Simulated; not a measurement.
Values are calculated unless marked as measured or tabulated.
Species: the lanthanum ion La13+. Configuration: [Kr] 4d8. Code: a radial shooting solver on a logarithmic mesh with Libxc functionals. Model: scalar-relativistic Kohn-Sham, exchange-only r2SCAN, spin-polarised, spherical densities, finite nucleus; open shells are filled with parallel spins first (spin-orbit coupling, left out, can overturn this in heavy ions); meta-GGA in the generalised Kohn-Sham scheme; Fermi nuclear charge, rms radius 4.855 fm.

Normalised radial functions P(r) = r R(r), r in bohr:

r	4p up	4d down
0.001005	0.0018	0.0000
0.001463	0.0034	0.0000
0.002131	0.0065	0.0000
0.003104	0.0124	0.0001
0.004485	0.0235	0.0003
0.006531	0.0444	0.0009
0.009513	0.0824	0.0026
0.01385	0.1477	0.0072
0.02018	0.2503	0.0193
0.02939	0.3878	0.0493
0.0428	0.5193	0.1176
0.06234	0.5331	0.2531
0.0908	0.2673	0.4698
0.1322	-0.3079	0.6990
0.1926	-0.7975	0.7168
0.2805	-0.4966	0.2422
0.4086	0.6316	-0.6526
0.595	1.4167	-1.2919
0.8667	1.0363	-1.0892
1.262	0.3135	-0.4452
1.838	0.0318	-0.0735

4p up: eigenvalue -425.20 eV, 2 radial nodes at r = 0.110, 0.337 bohr, <r> = 0.673 bohr, 90 % of the charge inside 0.971 bohr. 4d down: eigenvalue -319.05 eV, 1 radial node at r = 0.314 bohr, <r> = 0.722 bohr, 90 % of the charge inside 1.07 bohr.

Run time: the run behind this needed 0.14 s of wall time on one thread (processor not recorded).
